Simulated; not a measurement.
Total energies of In(NHMe2)H3 (C₂H₁₀InN) from the program at PBE0-D4/def2-TZVPD, gas phase (1 Eh = 27.2114 eV = 2625.5 kJ/mol). The reference geometry is relaxed at PBE-D4/def2-SVP.

| state | geometry | energy (Eh) |
| --- | --- | --- |
| charge 0 singlet | reference | -326.97250 |
| charge -1 doublet | reference | -326.95115 |
| free In atom (doublet) | – | -190.11403 |
| free N atom (quartet) | – | -54.54388 |
| free C atom (triplet) | – | -37.80543 |
| free H atom (doublet) | – | -0.50104 |

In the def2 sets In takes a core potential; there is no spin–orbit coupling.

Task: Work out the vertical electron affinity, to the doublet.

Result: E(charge 0 singlet) − E(charge -1 doublet) = -326.97250 − (-326.95115) = -0.02135 Eh = -0.58 eV; negative, so the extra electron isn't bound.

Task: What is the binding energy per atom against free atoms?

Result: Atoms: 1 × (-190.11403) + 1 × (-54.54388) + 2 × (-37.80543) + 10 × (-0.50104) = -325.27917 Eh. Binding: -325.27917 − (-326.97250) = 1.69333 Eh = 46.08 eV, or 3.29 eV for each of 14 atoms (no zero-point energy, no counterpoise term).

At PBE0-D4/def2-TZVPD the highest occupied level of the charge -1 doublet lies above zero (up to 1.65 eV). By energy differences it is unbound by 0.58 eV (vertical, to the charge 0 singlet, at PBE0-D4/def2-TZVPD) and held by the finite basis.

Run times: of two timed runs behind this (PBE0-D4/def2-TZVPD single point; inputs of 14 atoms), the shorter took 4.5 s of wall time and the longer 18 s, on 4 threads of Arm Neoverse V1. Launch command: `dft run in.yaml --threads 4 --pin off --events-out ev --progress --plain --max-ram 4787MiB`. The hosts were shared, so the times are rough. The program was a development build.
